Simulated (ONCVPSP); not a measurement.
# Before and after: ONCV potential for Th

ONCVPSP 4.0.1 input, shortened (lines: element, Z, core and valence counts, functional; n l f; lmax; l rc ep ncon nbas qcut; lloc lpopt rc5 dvloc0; l nproj debl; icmod fcfact rcfact), PBE, scalar-relativistic:

```
  Th 90.00   13    5        4      upf
    1    0    2.00
    2    0    2.00
    2    1    6.00
    3    0    2.00
    3    1    6.00
    3    2   10.00
    4    0    2.00
    4    1    6.00
    4    2   10.00
    4    3   14.00
    5    0    2.00
    5    1    6.00
    5    2   10.00
    6    0    2.00
    6    1    6.00
    6    2    2.00
    7    0    1.50
    7    1    0.50
    3
    0    2.90    0.00    4    8    3.20
    1    3.40    0.00    3    7    3.60
    2    3.20    0.00    3    8    3.90
    3    3.15    0.14    3    6    3.40
    4    4    2.35    0.00
    0    3    2.60
    1    2    1.50
    2    2    2.80
    3    2    0.70
    3    3.50    1.45
```

In the f channel the program set the typed energies aside and used -0.164, 0.536 Ha.

All-electron outer shells of the reference configuration (PBE, scalar-relativistic, ld1.x):

```
shell  level (eV)  outermost node (bohr)  outermost maximum (bohr)
   5d      -91.58                   0.44                      0.83
   6s      -46.57                   0.81                      1.42
   6p      -24.00                   0.93                      1.67
   7s       -4.83                   1.82                      3.49
   6d       -3.62                   1.12                      2.40
   7p       -1.57                   2.27                      4.83
```

Change: all radii but the core radius scaled by about 1.06 (s 3.08, p 3.60, d 3.40, f 3.34 bohr); local potential polynomial inside 2.50 bohr (lpopt 4, dvloc0 0 Ha).

Cutoffs: the cutoffs (Ha) at which the residual kinetic energy of the hardest occupied pseudo-wave falls to 1 and 0.1 mHa per electron; they do not see the model core or the augmentation charge, which bear on the density cutoff. Errors are all-electron minus pseudo energies relative to the spin-unpolarised reference configuration.

Question: What does the change do?

Answer: The potential gets softer (4.6 Ha and 12 Ha → 4.5 Ha and 6.2 Ha); the errors of the 4 common tests hardly move; neither file shows a bound ghost. A larger radius leaves more room for a smooth pseudo-wave, so fewer plane waves are needed.

```csv
quantity,base,changed
"cutoff, loose",4.6 Ha,4.5 Ha
"cutoff, tight",12 Ha,6.2 Ha
loose cutoff by channel,"s 3.0 Ha, p 4.4 Ha, d 4.6 Ha","s 3.1 Ha, p 4.3 Ha, d 4.5 Ha"
bound ghosts,none,none
GHOST(+) flags under 300 eV,none,none
"error for 6s2 6p6 6d2 7s2 7p0, meV [ΔE -1.60 eV]",-0.4,-0.4
"error for 6s2 6p6 6d2 7s1 7p0, meV [ΔE 5.28 eV]",-3.4,-3.5
"error for 6s2 6p6 6d2 7s0 7p0, meV [ΔE 17.46 eV]",-21,-23
"error for 5f1 6s2 6p6 6d2 7s0 7p0, meV [ΔE 6.35 eV]",+778,+841
"rms error of d²Exc/dni dnj with the model core, mHa",0.85,0.92
```

Base: The cutoffs count occupied waves only; projector 1 of the f channel, the hardest unoccupied one, needs 23 Ha at the loose tolerance. These tests converged, but a pseudo level misses the all-electron one widely, so the file describes the atom poorly there or has found another state: 5f1 6s2 6p6 6d2 7s0 7p0: 5f by 1.5 eV. Changed file: The cutoffs count occupied waves only; projector 2 of the f channel, the hardest unoccupied one, needs 19 Ha at the loose tolerance. These tests converged, but a pseudo level misses the all-electron one widely, so the file describes the atom poorly there or has found another state: 5f1 6s2 6p6 6d2 7s0 7p0: 5f by 1.6 eV.

Of two timed runs behind this, the shorter took 7.3 s of wall time and the longer 7.5 s, on one thread (processor not recorded).
